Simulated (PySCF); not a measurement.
A GIAO shielding run with PySCF 2.14.0 with density-fitted response routines (density fitting, non-relativistic, gas phase) on `InChI=1S/C3H10BN/c4-5-3-1-2-3/h3H,1-2,5H2,4H3`:

```
$ OMP_NUM_THREADS=1 python probes_run.py task.json out

{"job": {"kind": "nmr", "xc": "KT2", "basis": "pcSseg-1", "pop": false}, "charge": 0, "multiplicity": 1}
B     -2.067688    -0.174519     0.105449
N     -0.690697     0.632626    -0.228945
C      0.475233    -0.201682    -0.469003
C      1.286050    -0.648640     0.693304
C      1.855087     0.347114    -0.282242
H     -2.916731     0.697826     0.253713
H     -2.275665    -0.884917    -0.872011
H     -1.847430    -0.811544     1.127346
H     -0.863021     1.219407    -1.047951
H     -0.507142     1.277931     0.541602
H      0.284962    -0.913020    -1.276439
H      1.661583    -1.674212     0.691152
H      0.986436    -0.288374     1.681808
H      2.636033     0.024565    -0.975530
H      1.956074     1.385378     0.049753
```

Hardware: 1 thread of an Intel Xeon Platinum 8488C, shared host. The job also computes ring-centre shieldings.

**Question.** How large is the calculation?

**Answer.** 40 electrons, 135 basis functions and 689 auxiliary functions.

**Question.** How long does it take, and how much memory does it need?

**Answer.** 26 s of wall time, with 13 SCF cycles; peak memory 0.58 GiB. Times on a shared host scatter by some tens of per cent.

**Question.** And these other runs on the same molecule and hardware: GIAO shielding at B3LYP/pcSseg-1; GIAO shielding at B97-D/pcSseg-1; GIAO shielding at BLYP/pcSseg-1; GIAO shielding at BP86/pcSseg-1; GIAO shielding at HF/pcSseg-1; GIAO shielding at KT3/pcSseg-1?

**Answer.** B3LYP/pcSseg-1: 135 functions, 13 s; B97-D/pcSseg-1: 135 functions, 23 s; BLYP/pcSseg-1: 135 functions, 24 s; BP86/pcSseg-1: 135 functions, 26 s; HF/pcSseg-1: 135 functions, 6.9 s; KT3/pcSseg-1: 135 functions, 26 s.
